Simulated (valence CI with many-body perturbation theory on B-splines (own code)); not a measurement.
## Lv12+: one-electron terms

Calculated by relativistic CI+MBPT: four valence electrons over a frozen Dirac-Fock core [Rn] 5f14, radial functions for each j: 9 s, 9 p, 10 d, 8 f, 5 g, 3 h, 1 i, with the one-electron correlation potential Σ1, the two-electron term Σ2, the three-electron term Σ3, Breit, model QED; selected CI, second order for the rest, scaled by the run's own slope (own B-spline code, finite nucleus).

No measured levels were compared; by estimate terms of the open shell hold to 2 to 4 % of their energy, and close levels can change places. Core correlation moves these levels by up to 16000 cm⁻¹, and in measured spectra 5 to 20 % of such shifts remained as error; rates that hang on mixing are uncertain with them. The list stops below the first excitations out of the core. The start configuration was taken from a lighter ion of the sequence.

These are the spectroscopic orbitals of the CI (the correlating ones are not listed), shaped by the core and the other valence electrons. h is the expectation value of the core's Dirac-Fock operator, without the valence repulsion; Σ1 is computed up to l = 3 at one energy for each symmetry, that of its lowest orbital but kept below the first core excitation, so for empty shells it is not the orbital's own correlation shift; Breit and QED include the response of the core.

```csv
Orbital,h (hartree),Σ1 (cm⁻¹),Breit (cm⁻¹),QED (cm⁻¹),⟨r⟩ (bohr)
7s1/2,-8.2624,-15711,1549,1319,1.579
8s1/2,-5.124,-5031,689,571,2.587
9s1/2,-3.5193,-2465,379,317,3.794
7p1/2,-7.5302,-14717,2247,226,1.696
8p1/2,-4.7653,-5181,1079,110,2.733
9p1/2,-3.3101,-2591,587,62.6,3.990
7p3/2,-6.6112,-8518,620,213,1.958
8p3/2,-4.3058,-3564,330,114,3.040
9p3/2,-3.0429,-1907,251,67.3,4.355
6d3/2,-9.5935,-18023,1201,-332,1.191
7d3/2,-5.5934,-5590,491,-82.8,2.207
8d3/2,-3.7578,-2644,267,-41.1,3.395
6d5/2,-9.2913,-14915,484,-189,1.240
7d5/2,-5.4577,-5324,240,-39.3,2.268
8d5/2,-3.684,-2602,143,-18.9,3.469
6f5/2,-6.6603,-17520,-78.8,-182,1.609
7f5/2,-4.2894,-5896,-13.5,-81.0,2.767
6f7/2,-6.607,-15415,-278,-144,1.628
7f7/2,-4.259,-5318,-109,-62.6,2.792
5g7/2,-6.438,,-1312,-292,1.167
5g9/2,-6.4246,,-1476,-267,1.178
```

Among the shells of the start configuration 6d4, Σ1 is largest in size for 6d3/2, where it is 0.86 % of h.

Lowest root of each symmetry, sizes in configuration state functions:

```csv
J,Parity,Roots,Reference,Variational,Second order,Change by selected CI (cm⁻¹),Change by second order (cm⁻¹)
0,even,8,15,16481,244295,-7562,-6
1,even,10,30,31328,526880,-6184,-12
2,even,16,50,30583,899486,-7103,-52
3,even,14,51,30001,1058896,-7548,-79
4,even,13,53,29192,1178865,-7474,-85
5,even,6,42,29747,869011,-6925,-56
6,even,3,32,27130,694878,-7266,-28
1,odd,2,61,17040,485156,-7271,-28
2,odd,2,82,20276,608403,-6888,-30
```

The run behind this took 5.8 min on one thread of Intel Xeon at 2.3 GHz. The host was shared with other jobs, which can slow a run.
